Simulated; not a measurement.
Reactions of C3H6BFO2, SMILES `CB(F)OC(C)=O`.

Isolated molecules relaxed with PBE0-D4/def2-TZVP; ΔE leaves out vibrations. CCSD(T)/CBS adds triple-zeta CCSD(T) − MP2 to the extrapolated MP2 energy (def2 sets, frozen cores). This one scheme is used for every species. Functionals use def2-TZVPP. B3LYP here is the variant with VWN-RPA as its local correlation; programs differ in this. def2 core potentials past Kr. For I, Se, Sn outer-core shells are correlated without core-valence functions, which leaves a few kJ/mol of doubt a bond. Scalar relativity is left out up to krypton. Each species was taken in one conformer, which may not be the lowest. Close contacts that the SMILES don't draw, and that count in the energies: Sn···O 2.65 Å in `CC(=O)[O][SnH3]`.

```csv
reaction,CCSD(T)/CBS(def2) (kcal/mol)
`CB(F)OC(C)=O` + `C=N` → `C=NB(C)F` + `CC(=O)O`,?
`CB(F)OC(C)=O` + `N[SiH2][SiH2]N` → `CN[SiH2][SiH2]N` + `CC(=O)OBF`,?
`CB(F)OC(C)=O` + H–F → `CB(F)F` + `CC(=O)O`,-10.7
`CB(F)OC(C)=O` + `OB(O)O` → `COB(O)O` + `CC(=O)OBF`,?
`CB(F)OC(C)=O` + HI → `CB(F)I` + `CC(=O)O`,10.1
`CB(F)OC(C)=O` + `[OH][SnH3]` → `CC(=O)[O][SnH3]` + `CB(O)F`,-16.7
`CB(F)OC(C)=O` + `O[SiH2]F` → `CC(=O)O[SiH2]F` + `CB(O)F`,-5.1
`CB(F)OC(C)=O` + NH₃ → `CB(N)F` + `CC(=O)O`,-3.1
`CB(F)OC(C)=O` + `C[SeH]` → `C[Se]B(C)F` + `CC(=O)O`,9.4
```

(1) Fill in the missing values. (Estimate.)

Largest T1 diagnostic: 0.016, for `CC(=O)[O][SnH3]`.

Results:

(1) Computed: `CB(F)OC(C)=O` + `C=N` → `C=NB(C)F` + `CC(=O)O`: +7.9 kcal/mol; `CB(F)OC(C)=O` + `N[SiH2][SiH2]N` → `CN[SiH2][SiH2]N` + `CC(=O)OBF`: +22.6 kcal/mol; `CB(F)OC(C)=O` + `OB(O)O` → `COB(O)O` + `CC(=O)OBF`: +26.0 kcal/mol.

Wall-clock times of runs on species here (2 to 15 atoms): PBE0-D4/def2-TZVPP single point (22 runs), 0.15 to 12 s each on 2 to 4 threads, plus one NVIDIA H100 GPU for 2 of the runs; PBE0-D4/def2-TZVP vibrational analysis (19 runs), 1.2 s to 5.4 min each on 2 to 4 threads. They ran on various AMD EPYC, Arm Neoverse and Intel Xeon processors (where recorded). Some hosts and some GPUs were shared, and the program was a development build.
